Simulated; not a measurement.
Np55+, 38 electrons, occupied as [Kr] 4d2. Method: scalar-relativistic Kohn-Sham, r2SCAN, spin-polarised, spherical densities, finite nucleus; open shells are filled with parallel spins first (spin-orbit coupling, left out, can overturn this in heavy ions); meta-GGA in the generalised Kohn-Sham scheme; Fermi nuclear charge, rms radius 5.7436 fm; computed with a radial shooting solver on a logarithmic mesh with Libxc functionals.

Normalised radial functions P(r) = r R(r), r in bohr:

r	3d down
0.000863	0.0001
0.000973	0.0001
0.001097	0.0001
0.001237	0.0002
0.001395	0.0003
0.001572	0.0004
0.001773	0.0005
0.001983	0.0007
0.002236	0.0009
0.002521	0.0013
0.002842	0.0018
0.003205	0.0024
0.003613	0.0033
0.004074	0.0045
0.004557	0.0061
0.005138	0.0083
0.005793	0.0114
0.006531	0.0156
0.007364	0.0212
0.008303	0.0289
0.009362	0.0392
0.01047	0.0519
0.01181	0.0700
0.01331	0.0940
0.01501	0.1257
0.01692	0.1672
0.01908	0.2209
0.02151	0.2899
0.02406	0.3708
0.02713	0.4785
0.03059	0.6112
0.03449	0.7718
0.03889	0.9620
0.04384	1.1818
0.04943	1.4283
0.05529	1.6768
0.06234	1.9530
0.07029	2.2243
0.07925	2.4710
0.08936	2.6704
0.1007	2.7980
0.1136	2.8323
0.1271	2.7669
0.1433	2.5894
0.1615	2.3110
0.1821	1.9561
0.2053	1.5607
0.2315	1.1657
0.261	0.8091
0.292	0.5351
0.3292	0.3145
0.3712	0.1667
0.4185	0.0787
0.4718	0.0326
0.532	0.0117
0.5998	0.0035
0.6709	0.0010
0.7564	0.0002
0.8529	0.0000
0.9616	0.0000

3d down: eigenvalue -6618.4 eV, 0 radial nodes, <r> = 0.134 bohr, 90 % of the charge inside 0.206 bohr.

Time and hardware: the run behind this took 0.17 s of wall time on one thread (processor not recorded).
